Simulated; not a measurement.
Basis sets compared for W(NH)2(OSiMe3)2 (C₆H₂₀N₂O₂Si₂W). Charge 0, multiplicity 1. Geometry PBE-D4/def2-SVP. The program on 2 threads of AMD EPYC 7R13 on a shared host and a share (18 GiB) of an NVIDIA H100 80GB HBM3; times are rough, and most runs start from earlier orbitals.

```xyz
33

W     0.578   -0.912   -1.006
N     1.991   -0.443   -0.034
H     2.996   -0.477    0.159
N     1.061   -1.966   -2.341
H     1.618   -2.527   -2.985
O    -0.186    0.682   -1.713
Si    0.147    2.358   -1.750
C     0.358    2.944    0.029
C    -1.329    3.172   -2.587
C     1.733    2.598   -2.737
H     0.615    4.022    0.077
H     1.170    2.369    0.520
H    -0.573    2.786    0.613
H    -2.261    2.979   -2.017
H    -1.192    4.271   -2.658
H    -1.468    2.775   -3.613
H     2.574    2.065   -2.246
H     1.623    2.192   -3.764
H     2.006    3.671   -2.817
O    -0.622   -1.860    0.128
Si   -0.779   -2.233    1.789
C    -0.766   -0.608    2.743
C     0.687   -3.313    2.271
C    -2.415   -3.143    1.976
H    -1.608    0.043    2.429
H     0.181   -0.062    2.553
H    -0.854   -0.775    3.837
H     1.636   -2.772    2.078
H     0.656   -3.585    3.347
H     0.699   -4.249    1.677
H    -3.260   -2.508    1.641
H    -2.421   -4.069    1.366
H    -2.595   -3.425    3.034
```

In the def2 sets W takes a core potential; there is no spin–orbit coupling. Single mean-field runs in def2-TZVP are fitted with def2-universal-jkfit.

```json
{"level": "PBE-D4/def2-SVP", "functions": "308", "energy (Eh)": "-1145.6156", "HOMO (eV)": "-5.76", "LUMO (eV)": "-1.30", "wall time": "5.5 s"}
{"level": "PBE0-D4/def2-SVP", "functions": "308", "energy (Eh)": "-1145.6527", "HOMO (eV)": "-7.13", "LUMO (eV)": "-0.56", "wall time": "3.9 s"}
```

Task: Estimate the rows for PBE-D4/def2-TZVP (with forces), PBE0-D4/def2-TZVP (with forces).

Result: 
```tsv
level	functions	energy (Eh)	HOMO (eV)	LUMO (eV)	wall time
PBE-D4/def2-TZVP (with forces)	544	-1146.4183	-5.87	-1.44	4.7 s
PBE0-D4/def2-TZVP (with forces)	544	-1146.4469	-7.19	-0.64	7 s
```
